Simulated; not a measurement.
Values are calculated unless marked as measured or tabulated.
Species: Mo3+. Configuration: [Kr] 4d3.

Code: a radial shooting solver on a logarithmic mesh with Libxc functionals. Model: scalar-relativistic Kohn-Sham, exchange-only r2SCAN, spin-polarised, spherical densities, finite nucleus; open shells are filled with parallel spins first (spin-orbit coupling, left out, can overturn this in heavy ions); meta-GGA in the generalised Kohn-Sham scheme; Fermi nuclear charge, rms radius 4.4091 fm.

Energy parts (Ry):
total: -8090.86161
kinetic: 8346.46961
electron-nucleus: -19413.88878
Hartree: 3218.63833
exchange: -242.08077

Orbitals (lengths in bohr, moments of r in powers of bohr; r(max) is where P^2 peaks; r(90%) holds 90 % of the orbital's charge):
| orbital | occ. | eigenvalue (Ry) | r(max) | r(90%) | <1/r> | <r^2> |
|---|---|---|---|---|---|---|
| 1s up | 1 | -1462.526 | 0.02287 | 0.0630 | 43.54 | 0.001670 |
| 1s down | 1 | -1462.528 | 0.02287 | 0.0630 | 43.54 | 0.001670 |
| 2s up | 1 | -209.5198 | 0.1295 | 0.237 | 9.821 | 0.02782 |
| 2s down | 1 | -209.4765 | 0.1295 | 0.237 | 9.823 | 0.02782 |
| 2p up | 3 | -187.3493 | 0.1036 | 0.218 | 9.532 | 0.02193 |
| 2p down | 3 | -187.3185 | 0.1036 | 0.218 | 9.533 | 0.02193 |
| 3s up | 1 | -38.01892 | 0.3829 | 0.631 | 3.378 | 0.2095 |
| 3s down | 1 | -38.00424 | 0.3830 | 0.631 | 3.377 | 0.2095 |
| 3p up | 3 | -30.67072 | 0.3768 | 0.649 | 3.207 | 0.2149 |
| 3p down | 3 | -30.65155 | 0.3769 | 0.649 | 3.206 | 0.2149 |
| 3d up | 5 | -18.75950 | 0.3234 | 0.663 | 2.968 | 0.2074 |
| 3d down | 5 | -18.72300 | 0.3237 | 0.663 | 2.967 | 0.2071 |
| 4s up | 1 | -7.25006 | 0.9930 | 1.61 | 1.224 | 1.384 |
| 4s down | 1 | -7.02080 | 0.9851 | 1.59 | 1.237 | 1.363 |
| 4p up | 3 | -5.26479 | 1.071 | 1.80 | 1.094 | 1.696 |
| 4p down | 3 | -5.00692 | 1.062 | 1.78 | 1.109 | 1.663 |
| 4d up | 3 | -2.42885 | 1.313 | 2.47 | 0.8180 | 3.010 |
| 4d down | 0 | -2.11352 | 1.291 | 2.47 | 0.8318 | 2.990 |
| 5s up | 0 | -1.89750 | 2.483 | 3.88 | 0.4811 | 8.245 |
| 5p up | 0 | -1.44510 | 2.900 | 4.55 | 0.4064 | 11.31 |

The highest occupied level is 4d up at -33.046 eV. The electron density at the nucleus is 9.262e+04 e/bohr^3 (large components only). The spin density at the nucleus is -3.923 e/bohr^3 (1s 0.032, 2s -1.133, 3s 0.892, 4s -3.713). Spin moment in Bohr magnetons: 3. Summed over all electrons, <r^2> = 25.83 bohr^2, which gives a Langevin (diamagnetic) susceptibility term of -20.5 x 10^-6 cm^3/mol.

Timing: the calculation behind this needed 0.22 s (wall time) on one thread (processor not recorded).
